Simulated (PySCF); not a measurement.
**Bond length, frequency and bond energy of AtC by level of theory**

State: ²Π (doublet), unpaired electrons π ↑. Set-up: PySCF, scalar-relativistic core potentials, basis sets At cc-pVDZ-PP with ECP60, C cc-pVDZ. De refers to At + C in their high-spin ground configurations, without counterpoise correction. The functionals are run spin-unrestricted. A positive dipole means At(−)C(+). Levels whose curve was spin-contaminated or gave no clean fit are not listed.

```tsv
Level	Re (Å)	ωe (cm⁻¹)	De (eV)	μ (D)	CPU s a point (SCF and correlation, without the integrals)
UHF-CCSD	2.183	551	1.92	n/a	n/a
UHF-CCSD(T)	2.186	556	2.13	n/a	2.7
PBE	2.174	567	3.14	-1.99	0.7
BLYP	2.203	540	2.90	-1.85	0.37
TPSS	2.182	558	2.93	-1.85	0.76
r²SCAN	2.171	571	2.69	-1.86	1.4
PBE0	2.155	587	2.64	-1.83	0.68
M06	2.159	575	2.66	-2.23	0.76
```

The bond length runs from 2.155 Å (PBE0) to 2.203 Å (BLYP). De spans 1.92 eV (UHF-CCSD, coupled cluster) to 3.14 eV (PBE, GGA).

Correlated steps freeze 5 core orbitals. Correlated levels converge slowly with the basis: in double zeta they bind strong bonds too weakly, by up to about 1 eV, and carry superposition errors of some tenths. These are scalar-relativistic numbers at best; spin–orbit coupling would shift them, the dissociation energy most. The state was picked by a PBE0 search and need not be the measured ground state.

The whole job (state search and all levels along the bond) took about 1.5 min on 1 thread of Arm Neoverse V1 (shared host), peak memory 0.42 GiB.
